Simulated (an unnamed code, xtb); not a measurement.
Isomers of C4H7B2N in order of energy

9 gas-phase structures of C4H7B2N, from a drawn sample of its isomers (lower ones may exist). Each was relaxed with GFN2-xTB:

A. `BC1=CC=CB1N`, a singlet
B. `BC1=CB(N)C=C1`, a singlet
C. `BC1=CC(N)=CB1`, a singlet
D. `BC1=CBC=C1N`, a singlet
E. `BB1C=CC=C1N`, a singlet
F. `BC1=C(N)C=CB1`, a singlet
G. `BC1=CC=C(N)B1`, a singlet
H. `BB1C=CC(N)=C1`, a singlet
I. `BC1=C(N)BC=C1`, a singlet

Q: Estimate their order in r2SCAN-D4/def2-SVP//GFN2-xTB energy at these geometries, lowest first.

A: Calculated order at r2SCAN-D4/def2-SVP//GFN2-xTB: A (0.000), B (0.226), F (1.067), I (1.279), D (1.317), G (1.522), C (1.562), H (2.007), E (2.338) eV. Less than 1 kcal/mol parts I and D; G and C, so the order within those pairs means little.

Energies above the lowest of each column, in eV; the last columns are at r2SCAN-D4/def2-SVP geometries and were run for some of them only (a dash: not run or not comparable):

```
structure  GFN2-xTB  HF/STO-3G  r2SCAN-D4/def2-SVP//GFN2-xTB  r2SCAN-D4/def2-SVP  CCSD(T)/def2-SVP + ΔMP2/def2-TZVPP
        A     0.000      0.000                         0.000               0.000                               0.000
        B     0.088      0.083                         0.226               0.223                               0.150
        F     0.520      1.394                         1.067               1.049                               1.211
        I     0.609      1.667                         1.279                   –                                   –
        D     0.633      1.696                         1.317                   –                                   –
        G     0.809      1.908                         1.522                   –                                   –
        C     0.753      1.852                         1.562                   –                                   –
        H     1.298      2.281                         2.007                   –                                   –
        E     1.453      2.570                         2.338                   –                                   –
```

Every level run on A puts it lowest or level with the lowest. Some further structures that were screened fall inside this span and aren't listed. Flexible structures stand in one conformer each, not always the lowest. Frequencies (GFN2-xTB) were run for A, B, F alone. ΔMP2 is the change of the MP2 energy from the smaller to the larger basis.

Over these structures GFN2-xTB departs from r2SCAN-D4/def2-SVP//GFN2-xTB by 0.230 eV on average once a common shift is removed. The r2SCAN-D4/def2-SVP//GFN2-xTB energy: about 5.7 s on a shared host (unnamed code, xtb 6.7.1).

Hardware used for the timed runs behind this: 2 threads of AMD EPYC (Zen 3). The machines were shared with other jobs. The unnamed code was a development build.
